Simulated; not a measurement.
Consider the ligand exchange at the Si–N bond: `CN([SiH3])[SiH2]O` + `C=C=C(O)Cl` → `C=C=C(Cl)O[SiH3]` + `CN[SiH2]O`.

Isolated molecules relaxed with PBE0-D4/def2-TZVP; ΔE leaves out vibrations. CCSD(T)/CBS adds triple-zeta CCSD(T) − MP2 to the extrapolated MP2 energy (def2 sets, frozen cores). Functionals use def2-TZVPP. One conformer a species, not always the lowest.

`CN([SiH3])[SiH2]O`:

```xyz
14

C     1.541    0.230    0.172
N     0.174   -0.205   -0.104
Si   -0.208   -0.500   -1.765
Si   -0.985   -0.201    1.165
O    -1.745    1.234    1.445
H     1.757    0.163    1.242
H     1.722    1.263   -0.145
H     2.267   -0.408   -0.344
H     0.700   -1.547   -2.313
H    -1.621   -0.944   -1.851
H    -0.018    0.722   -2.597
H    -2.076   -1.128    0.802
H    -0.248   -0.601    2.396
H    -1.258    1.924    1.897
```

`C=C=C(O)Cl`:

Cartesian coordinates in Å:
```
C 0.104 1.501 0.848
C 0.035 0.393 0.174
C -0.067 -0.696 -0.529
O -0.628 -1.842 -0.089
Cl 0.479 -0.737 -2.182
H 0.991 1.766 1.417
H -0.726 2.203 0.871
H -0.187 -2.588 -0.511
```

`C=C=C(Cl)O[SiH3]`:

Cartesian coordinates in Å:
```
C -1.987 -1.136 1.611
C -0.973 -0.842 0.855
C 0.055 -0.568 0.105
Cl 0.635 -1.752 -1.037
O 0.751 0.575 0.151
Si 1.447 1.375 -1.138
H -3.008 -0.932 1.298
H -1.853 -1.595 2.587
H 0.484 1.469 -2.262
H 1.761 2.712 -0.590
H 2.686 0.694 -1.580
```

`CN[SiH2]O`:

Cartesian coordinates in Å:
```
C 0.144 -1.098 -1.118
N 0.682 -0.443 0.054
Si -0.184 0.592 1.096
O -0.341 2.177 0.658
H 0.360 -0.565 -2.052
H -0.943 -1.172 -1.025
H 0.527 -2.118 -1.216
H 1.689 -0.414 0.075
H 0.555 0.661 2.375
H -1.542 -0.007 1.207
H -0.947 2.386 -0.054
```

```json
{"level": "ωB97X-V", "ΔE (kJ/mol)": "-32.9"}
{"level": "SCS-MP2/def2-TZVPP", "ΔE (kJ/mol)": "-34.6"}
```

Q: What does CCSD(T)/CBS give? (Best estimate.)

A: The calculation gave: -32.0 kJ/mol. The listed levels differ from it by -0.9, -2.6 kJ/mol.

Largest T1 diagnostic among the species: 0.012.

In def2-TZVPP, CCSD(T) changes the Hartree–Fock value by +12.9 kJ/mol (the triples alone add +1.8 kJ/mol) and MP2 changes it by +12.1 kJ/mol. The D4 term adds +4.1 kJ/mol with B3LYP and +2.2 kJ/mol with PBE0; it sums over pairs of atoms, weighted by their polarisabilities, and B3LYP, whose exchange is more repulsive, gets the larger term.

B3LYP here is the variant with VWN-RPA as its local correlation; programs differ in this.

CCSD(T)/CBS has its own doubt, a few kJ/mol and more with outer-core shells, so smaller differences from it don't rank the levels.

Wall times of runs on species here (8 to 14 atoms): PBE0-D4/def2-TZVPP single point (4 runs), 2.9 to 10 s each on 2 to 4 threads, plus one NVIDIA H100 GPU for one of the runs; wB97X-V/def2-TZVPP single point (4 runs), 8 to 9.5 s each on 2 to 4 threads, plus one NVIDIA H100 GPU for one of the runs; PBE0-D4/def2-TZVP relaxation (4 runs), 34 s to 2.2 min each on 2 to 4 threads, plus one NVIDIA H100 GPU for one of the runs; PBE0-D4/def2-TZVP vibrational analysis (3 runs), 2.3 to 3 min each on 2 to 4 threads; CCSD(T)/def2-TZVPP single point (4 runs), 11 s to 5.7 min each on 2 to 4 threads, plus one NVIDIA H100 GPU for one of the runs. They ran on various AMD EPYC and Arm Neoverse processors (where recorded). Some hosts and some GPUs were shared, so the times are rough. The program was a development build.
